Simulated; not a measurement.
Fr II, 86 electrons, occupied as [Rn] (the NIST ground configuration).

Method: Dirac Kohn-Sham, BLYP, spin-unpolarised, spherical densities, point nucleus; computed with a radial shooting solver on a logarithmic mesh with Libxc functionals.

Energy parts (hartree):
| part | energy |
|---|---|
| total | -24329.7969 |
| kinetic | 29033.3062 |
| electron-nucleus | -62133.3582 |
| Hartree | 9204.3516 |
| exchange-correlation | -434.0965 |

Orbitals (lengths in bohr, moments of r in powers of bohr; <r^-3> diverges for s and p1/2):
[
 {"orbital": "1s1/2", "occ.": "2", "eigenvalue (hartree)": "-3719.964", "<r^2>": "0.0003051", "<1/r>": "111.6", "<r^-3>": "-", "small-component weight": "1.12e-01"},
 {"orbital": "2s1/2", "occ.": "2", "eigenvalue (hartree)": "-679.9663", "<r^2>": "0.004539", "<1/r>": "27.89", "<r^-3>": "-", "small-component weight": "2.61e-02"},
 {"orbital": "2p1/2", "occ.": "2", "eigenvalue (hartree)": "-654.3339", "<r^2>": "0.003164", "<1/r>": "27.80", "<r^-3>": "-", "small-component weight": "2.62e-02"},
 {"orbital": "2p3/2", "occ.": "4", "eigenvalue (hartree)": "-547.3566", "<r^2>": "0.004337", "<1/r>": "21.37", "<r^-3>": "28880", "small-component weight": "2.26e-02"},
 {"orbital": "3s1/2", "occ.": "2", "eigenvalue (hartree)": "-167.8185", "<r^2>": "0.02936", "<1/r>": "10.19", "<r^-3>": "-", "small-component weight": "8.88e-03"},
 {"orbital": "3p1/2", "occ.": "2", "eigenvalue (hartree)": "-156.2214", "<r^2>": "0.02654", "<1/r>": "10.09", "<r^-3>": "-", "small-component weight": "8.83e-03"},
 {"orbital": "3p3/2", "occ.": "4", "eigenvalue (hartree)": "-131.9469", "<r^2>": "0.03276", "<1/r>": "8.398", "<r^-3>": "6991", "small-component weight": "7.78e-03"},
 {"orbital": "3d3/2", "occ.": "4", "eigenvalue (hartree)": "-113.2615", "<r^2>": "0.02477", "<1/r>": "8.301", "<r^-3>": "1236", "small-component weight": "7.67e-03"},
 {"orbital": "3d5/2", "occ.": "6", "eigenvalue (hartree)": "-108.2054", "<r^2>": "0.02644", "<1/r>": "7.941", "<r^-3>": "980.8", "small-component weight": "7.40e-03"},
 {"orbital": "4s1/2", "occ.": "2", "eigenvalue (hartree)": "-40.72123", "<r^2>": "0.1384", "<1/r>": "4.350", "<r^-3>": "-", "small-component weight": "3.14e-03"},
 {"orbital": "4p1/2", "occ.": "2", "eigenvalue (hartree)": "-35.59692", "<r^2>": "0.1392", "<1/r>": "4.238", "<r^-3>": "-", "small-component weight": "3.04e-03"},
 {"orbital": "4p3/2", "occ.": "4", "eigenvalue (hartree)": "-29.45505", "<r^2>": "0.1684", "<1/r>": "3.654", "<r^-3>": "1782", "small-component weight": "2.64e-03"},
 {"orbital": "4d3/2", "occ.": "4", "eigenvalue (hartree)": "-21.20232", "<r^2>": "0.1710", "<1/r>": "3.466", "<r^-3>": "291.1", "small-component weight": "2.43e-03"},
 {"orbital": "4d5/2", "occ.": "6", "eigenvalue (hartree)": "-20.06036", "<r^2>": "0.1807", "<1/r>": "3.340", "<r^-3>": "225.1", "small-component weight": "2.33e-03"},
 {"orbital": "4f5/2", "occ.": "6", "eigenvalue (hartree)": "-9.27057", "<r^2>": "0.1840", "<1/r>": "3.043", "<r^-3>": "52.91", "small-component weight": "1.98e-03"},
 {"orbital": "4f7/2", "occ.": "8", "eigenvalue (hartree)": "-8.99056", "<r^2>": "0.1892", "<1/r>": "2.996", "<r^-3>": "49.84", "small-component weight": "1.94e-03"},
 {"orbital": "5s1/2", "occ.": "2", "eigenvalue (hartree)": "-8.29981", "<r^2>": "0.6298", "<1/r>": "1.876", "<r^-3>": "-", "small-component weight": "9.34e-04"},
 {"orbital": "5p1/2", "occ.": "2", "eigenvalue (hartree)": "-6.41971", "<r^2>": "0.7001", "<1/r>": "1.760", "<r^-3>": "-", "small-component weight": "8.43e-04"},
 {"orbital": "5p3/2", "occ.": "4", "eigenvalue (hartree)": "-5.10187", "<r^2>": "0.8548", "<1/r>": "1.546", "<r^-3>": "379.3", "small-component weight": "7.11e-04"},
 {"orbital": "5d3/2", "occ.": "4", "eigenvalue (hartree)": "-2.39780", "<r^2>": "1.181", "<1/r>": "1.300", "<r^-3>": "47.48", "small-component weight": "5.23e-04"},
 {"orbital": "5d5/2", "occ.": "6", "eigenvalue (hartree)": "-2.21526", "<r^2>": "1.260", "<1/r>": "1.253", "<r^-3>": "36.08", "small-component weight": "4.94e-04"},
 {"orbital": "6s1/2", "occ.": "2", "eigenvalue (hartree)": "-1.22622", "<r^2>": "3.485", "<1/r>": "0.7439", "<r^-3>": "-", "small-component weight": "1.93e-04"},
 {"orbital": "6p1/2", "occ.": "2", "eigenvalue (hartree)": "-0.75729", "<r^2>": "4.742", "<1/r>": "0.6339", "<r^-3>": "-", "small-component weight": "1.41e-04"},
 {"orbital": "6p3/2", "occ.": "4", "eigenvalue (hartree)": "-0.58744", "<r^2>": "6.176", "<1/r>": "0.5473", "<r^-3>": "46.50", "small-component weight": "1.08e-04"},
 {"orbital": "7s1/2", "occ.": "0", "eigenvalue (hartree)": "-0.22246", "<r^2>": "24.55", "<1/r>": "0.2670", "<r^-3>": "-", "small-component weight": "2.72e-05"}
]

The highest occupied level is 6p3/2 at -15.985 eV. The density falls to 0.001 e/bohr^3 at r = 4.24 bohr. Summed over all electrons, <r^2> = 65.67 bohr^2, which gives a Langevin (diamagnetic) susceptibility term of -52 x 10^-6 cm^3/mol. For comparison, the ionisation energy in NIST's Atomic Spectra Database is 22 eV (semi-empirical). In exact Kohn-Sham theory the highest level is minus the ionisation energy, but local and semilocal functionals leave it too shallow, through self-interaction and a potential that decays too fast; potentials with the right tail come closer.

Timing: the run behind this took 0.21 s of wall time on one thread (processor not recorded).
